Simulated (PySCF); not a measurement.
Cards and structures have been mixed up. Pair them.

Structures:
1. `C=C1C[C@H](F)C(=C)C1=C`
2. `CCCC[SiH2][SiH2]C#N`
3. `COc1cn([SiH](C)C)nn1`

Card P (geometry GFN2-xTB):
* Rotational constants A, B, C: 2.259, 0.521, 0.489 GHz
* 13C chemical shifts (computed TMS as zero) by class (GIAO PBE0/pcSseg-1): 122.4 (1 C), 33.8 (1 C), 32.6 (1 C), 17.0 (1 C), 12.4 (1 C) ppm
* Dipole moment (PBE0/pcSseg-1): 4.36 D
* Point group: C1

Card Q (geometry GFN2-xTB):
* Rotational constants A, B, C: 2.457, 1.566, 0.983 GHz
* Point group: C1
* Isotropic shieldings of nuclei other than C and H, by class (GIAO PBE0/pcSseg-1): 381 (1 F) ppm
* HOMO energy (PBE0/pcSseg-1): -6.57 eV
* 13C chemical shifts (computed TMS as zero) by class (GIAO PBE0/pcSseg-1): 156.9 (1 C), 151.7 (1 C), 149.0 (1 C), 116.7 (1 C), 113.5 (1 C), 111.0 (1 C), 96.5 (1 C), 43.1 (1 C) ppm
* Dipole moment (PBE0/pcSseg-1): 1.54 D

Card R (geometry GFN2-xTB):
* Rotational constants A, B, C: 3.115, 0.549, 0.545 GHz
* Dipole moment (PBE0/pcSseg-1): 2.61 D
* Isotropic shieldings of nuclei other than C and H, by class (GIAO PBE0/pcSseg-1): -129 (1 N), -99 (1 N), -2 (1 N), 266 (1 O), 352 (1 Si) ppm
* 13C chemical shifts (computed TMS as zero) by class (GIAO PBE0/pcSseg-1): 168.5 (1 C), 115.4 (1 C), 58.1 (1 C), -0.5 (2 C) ppm
* HOMO energy (PBE0/pcSseg-1): -6.43 eV
* Point group: Cs

Species are written as SMILES; each is one conformer at its optimised geometry, gas phase, non-relativistic unless stated; the electronic structure was computed with PySCF and density fitting. NMR classes are plain means over equivalent atoms (diastereotopic ones count apart unless rotation or inversion swaps them), as if these changed places fast.

**Question.** Which card belongs to which structure?

**Answer.** P = 2, Q = 1, R = 3. What ties each card to its structure:
- 1 (card Q), C8H9F, monoisotopic mass 124.1 u, 9 heavy atoms: 8 C in 8 classes; the least shielded carbon (156.9 ppm) is a fully substituted alkene carbon; an asymmetric top with C = 0.983 GHz, the highest such constant on the cards; dipole 1.54 D.
- 2 (card P), C5H13NSi2, monoisotopic mass 143.1 u, 8 heavy atoms: 5 C in 5 classes; the least shielded carbon (122.4 ppm) is a cyano carbon; an asymmetric top with C = 0.489 GHz, the lowest such constant on the cards; dipole 4.36 D.
- 3 (card R), C5H11N3OSi, monoisotopic mass 157.1 u, 10 heavy atoms: 5 C in 4 classes; point group Cs; the least shielded carbon (168.5 ppm) is an aromatic carbon bearing oxygen; an asymmetric top with C = 0.545 GHz; dipole 2.61 D.

Timing: 3 timed runs behind this (PBE0/pcSseg-1 NMR shielding; inputs of 18 to 21 atoms) took 61 s to 2.6 min of wall time each, on one thread of Arm Neoverse N1 or Intel Xeon at 2.5 GHz (where recorded). Some hosts were shared, so the times are rough.
